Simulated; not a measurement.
The gradient vanishes at this geometry of [CH2N]+ (point group C∞v).

```xyz
4

C      0.5323    -0.0693    -0.0197
N     -0.5673     0.0745     0.0217
H      1.5951    -0.2091    -0.0603
H     -1.5601     0.2039     0.0584
```
Charge +1, spin multiplicity 1.

Task: Is this stationary point a minimum or a saddle point for Hartree-Fock/def2-TZVP, restricted? Give the evidence from the Hessian.

Result: Minimum. Modes (cm⁻¹): 790, 790, 959, 959, 2423, 3464, 3825.
